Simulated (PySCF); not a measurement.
SMILES CC(C)(N[SiH2][NH])C, doublet, GFN2-xTB optimised geometry.

```
20

C     -2.25    -0.06    -1.77
C     -0.97    -0.48    -2.49
C     -1.30    -1.56    -3.53
C     -0.35     0.73    -3.21
N     -0.04    -1.04    -1.55
Si     0.43    -0.36     0.00
N      2.09    -0.36     0.00
H     -2.64    -0.89    -1.20
H     -2.05     0.77    -1.09
H     -3.00     0.26    -2.49
H     -2.02    -1.19    -4.25
H     -0.40    -1.86    -4.07
H     -1.72    -2.44    -3.04
H     -0.11     1.51    -2.49
H     -1.05     1.13    -3.95
H      0.56     0.44    -3.72
H      0.72    -1.50    -2.02
H      0.05     1.07     0.00
H     -0.44    -1.07     0.95
H      2.64    -0.79     0.73
```

Density from unrestricted PBE0/def2-SVP in PySCF at that geometry.

Minimum of the electron density along straight lines between bonded atoms, close to the bond critical point (lines longer than 1.1 times the sum of covalent radii, or with two minima, are not listed):

| bond | length / Å | ρ at the minimum / e bohr⁻³ | ∇²ρ there / e bohr⁻⁵ | position (fraction from the first atom) |
|---|---|---|---|---|
| C1–C2 | 1.527 | 0.247 | -0.57 | 0.50 |
| C2–C3 | 1.537 | 0.243 | -0.56 | 0.50 |
| C2–C4 | 1.538 | 0.243 | -0.56 | 0.50 |
| C2–N5 | 1.437 | 0.274 | ___ | 0.38 |
| N5–Si6 | 1.754 | 0.117 | ___ | 0.60 |
| Si6–N7 | 1.668 | ___ | 0.92 | 0.40 |
| C1–H8 | 1.087 | 0.277 | -1.02 | 0.63 |
| C1–H9 | 1.086 | 0.277 | -1.01 | 0.62 |
| C1–H10 | 1.087 | 0.276 | -1.01 | 0.62 |
| C3–H11 | 1.087 | 0.276 | -1.01 | 0.62 |
| C3–H12 | 1.088 | 0.275 | -0.99 | 0.62 |
| C3–H13 | 1.088 | 0.277 | -1.02 | 0.63 |
| C4–H14 | 1.087 | 0.277 | -1.01 | 0.62 |
| C4–H15 | 1.087 | 0.276 | -1.00 | 0.62 |
| C4–H16 | 1.088 | 0.276 | -1.00 | 0.62 |
| N5–H17 | 1.010 | 0.333 | -1.51 | 0.76 |
| Si6–H18 | 1.475 | 0.115 | 0.31 | 0.49 |
| Si6–H19 | 1.469 | 0.117 | 0.31 | 0.49 |
| N7–H20 | 1.007 | 0.335 | -1.57 | 0.77 |

Q: What belongs in the gaps?

A: 
- C2–N5, ∇²ρ there / e bohr⁻⁵: -0.80
- N5–Si6, ∇²ρ there / e bohr⁻⁵: 0.64
- Si6–N7, ρ at the minimum / e bohr⁻³: 0.138
